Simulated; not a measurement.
The fluorine ion F3+, configuration [He] 2s2 2p2.

Calculated with a radial shooting solver on a logarithmic mesh with Libxc functionals: scalar-relativistic Kohn-Sham, BLYP, spin-polarised, spherical densities, finite nucleus; open shells are filled with parallel spins first; Fermi nuclear charge, rms radius 2.8976 fm.

Energy parts (hartree):
total: -95.58979
kinetic: 95.61618
electron-nucleus: -213.92132
Hartree: 31.30658
exchange-correlation: -8.59122

Orbitals (lengths in bohr, moments of r in powers of bohr; <r^-3> diverges for s and p1/2; r(max) is where P^2 peaks):
orbital	occ.	eigenvalue (hartree)	<r>	r(max)	<r^4>	<r^-3>
1s up	1	-27.29299	0.1763	0.1144	0.004588	-
1s down	1	-27.21254	0.1758	0.1142	0.004521	-
2s up	1	-3.42551	0.8705	0.7129	1.431	-
2s down	1	-3.22525	0.8883	0.7213	1.580	-
2p up	2	-2.75947	0.8179	0.6162	1.421	12.32

The highest occupied level is 2p up at -75.089 eV. Summed over all electrons, <r^2> = 3.573 bohr^2, which gives a Langevin (diamagnetic) susceptibility term of -2.83 x 10^-6 cm^3/mol. Spin moment in Bohr magnetons: 2. The spin density at the nucleus is -0.0712 e/bohr^3 (1s -0.8797, 2s 0.8085). The density falls to 0.001 e/bohr^3 at r = 2.25 bohr. For comparison, the ionisation energy in NIST's Atomic Spectra Database is 87.18 eV (semi-empirical). In exact Kohn-Sham theory the highest level is minus the ionisation energy, but local and semilocal functionals leave it too shallow, through self-interaction and a potential that decays too fast; potentials with the right tail come closer.

Empty levels of this run are not shown, since the potential may be unsettled where no density lies.

The run behind this took 0.11 s on one thread (processor not recorded).
